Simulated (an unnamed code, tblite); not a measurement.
Forces on Cu(THT)(CN) (C5H8CuNS) at its PBE-D4/def2-SVP geometry. The state is a singlet with charge 0.

The xTB rows come from tblite.

GFN1-xTB (tblite), largest force 3.28 eV/Å:

```xyz
16
positions Å, forces eV/Å
Cu    2.286   -0.380    0.377   -0.316    0.372   -0.301
S     0.973    0.980   -0.782   -1.269    0.000    0.043
C    -0.246    1.454    0.564    0.501   -0.041   -0.226
C    -1.536    0.674    0.273   -0.234    0.291    0.148
C    -1.144   -0.648   -0.399   -0.005   -0.368   -0.029
C    -0.179   -0.280   -1.522    0.428    0.335   -0.187
H    -0.377    2.553    0.528    0.017   -0.602   -0.051
H     0.209    1.180    1.534   -0.360    0.128   -0.394
H    -2.110    0.515    1.208    0.333   -0.010   -0.417
H    -2.182    1.262   -0.414    0.336   -0.268    0.281
H    -0.631   -1.315    0.327   -0.223    0.343   -0.293
H    -2.026   -1.193   -0.794    0.382    0.344    0.171
H     0.432   -1.123   -1.898   -0.410    0.357    0.243
H    -0.693    0.204   -2.378    0.228   -0.256    0.481
C     3.298   -1.559    1.366    1.813   -2.083    1.763
N     3.926   -2.322    2.009   -1.223    1.458   -1.232
```

GFN2-xTB (tblite), largest force 3.10 eV/Å:

```
Cu 0.105 0.017 -0.016
S -0.801 -0.006 0.044
C 0.140 0.047 0.074
C -0.292 0.245 0.052
C 0.011 -0.313 0.071
C 0.105 0.038 -0.261
H 0.043 -0.603 -0.040
H -0.284 0.109 -0.497
H 0.370 0.023 -0.477
H 0.376 -0.308 0.300
H -0.253 0.372 -0.324
H 0.464 0.353 0.190
H -0.375 0.416 0.237
H 0.256 -0.204 0.494
C 1.639 -2.016 1.693
N -1.503 1.828 -1.540
```

r2SCAN-D4/def2-TZVP (unnamed code), largest force 1.78 eV/Å:

```
Cu -0.019 0.130 -0.112
S -0.256 -0.396 0.309
C 0.166 0.275 0.246
C -0.345 0.114 0.030
C -0.049 -0.307 0.114
C 0.071 -0.023 -0.391
H 0.052 -0.559 0.009
H -0.252 0.118 -0.486
H 0.301 0.066 -0.432
H 0.323 -0.276 0.298
H -0.231 0.329 -0.324
H 0.406 0.280 0.163
H -0.310 0.409 0.208
H 0.231 -0.233 0.430
C 0.865 -1.079 0.911
N -0.953 1.152 -0.973
```

Wall times with 16 atoms in the input: r2SCAN-D4/def2-TZVP single point in the unnamed code, 11 s on 4 threads, on Arm Neoverse V2. The hosts were shared with other jobs. The unnamed code was a development build.
